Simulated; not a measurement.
Starting geometry of a relaxation: In2F4, start arrangement: two monomers face to face.

```xyz
6

In     0.0000     0.0000    -1.9200
In     0.0000     0.0000     1.9200
F      1.9900     0.0000    -1.9200
F     -1.9900     0.0000    -1.9200
F      0.0000     1.9900     1.9200
F      0.0000    -1.9900     1.9200
```
Charge 0, spin multiplicity 1.

Describe the outcome of relaxing it with B3LYP (VWN5)-D3(BJ)/def2-TZVP with def2 ECPs, restricted as run.

After 9 energy evaluations the energy has fallen by 264.8 kJ/mol and the atoms rearrange to a network that is three-dimensional, 5 bonds (4 F with 1 neighbour, 2 In with 3 neighbours), SMILES [F][In]([F])[In]([F])[F]. Against the start: Newly counted as bonds: In1–In2 (3.84 → 2.73 Å). The end point (D2d): minimum.

Final geometry:
```xyz
6

In     0.0000     0.0000    -1.3663
In     0.0000     0.0000     1.3663
F      1.6071     0.0000    -2.4671
F     -1.6071     0.0000    -2.4671
F      0.0000     1.6071     2.4671
F      0.0000    -1.6071     2.4671
```

Another start of this set ends 15.97 kJ/mol lower at this level (three-dimensional, 5 bonds (4 F with 1 neighbour, 1 In with 2 neighbours, 1 In with 4 neighbours); Cs). Spin–orbit coupling is left out, which matters for heavy atoms. Bonds are judged by distance (1.2 times the sum of covalent radii, 1.32 for bridging hydrogen, 1.5 where pieces are held stiffly; atoms across a flat four-ring of two O, N, S or halogen bridges, and doubly bridged s-block atoms, are not joined).
